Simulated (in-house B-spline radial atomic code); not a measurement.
## Ionising Pa⁸⁷⁺ with different functionals

Computed with a B-spline radial code for spherical atoms: scalar-relativistic (spin-free X2C) Hamiltonian, Fermi nucleus of rms radius 5.69952 fm, spin-polarised at highest spin, spherical fractional occupations for the functionals. The ionisation energy is the difference of two self-consistent energies, [He] 2s2 → [He] 2s1, without Breit or QED terms; ε is the level of the shell that loses the electron (its least bound occupied spin orbital). There is no spin-orbit coupling in this Hamiltonian.

```csv
method,rung,ΔSCF (eV),-ε(2s) (eV)
RPBE,GGA,31591.4,31413.8
PBEsol,GGA,31575.1,31400.9
r2SCAN,meta-GGA,31572.8,31422.3
CAM-B3LYP,range-separated hybrid,31586.3,31447.9
HSE06,range-separated hybrid,31586.5,31453.0
```

**Question.** Among the functionals, which spreads more, the ΔSCF values or the orbital energies?

**Answer.** The orbital energies: ΔSCF values span about 18.5 eV and the orbital energies 52.1 eV.

**Question.** How do they compare with the NIST value?

**Answer.** NIST lists 31520 eV ± 250 (tabulated theory, ground level to ground level). Errors run from +52.8 to +71.4 eV; all lie within about twice that uncertainty, so the table can't rank the methods.

Run times: 5 timed runs behind this took 0.07 to 0.22 s of wall time each (median 0.1 s), on one thread (processor not recorded).
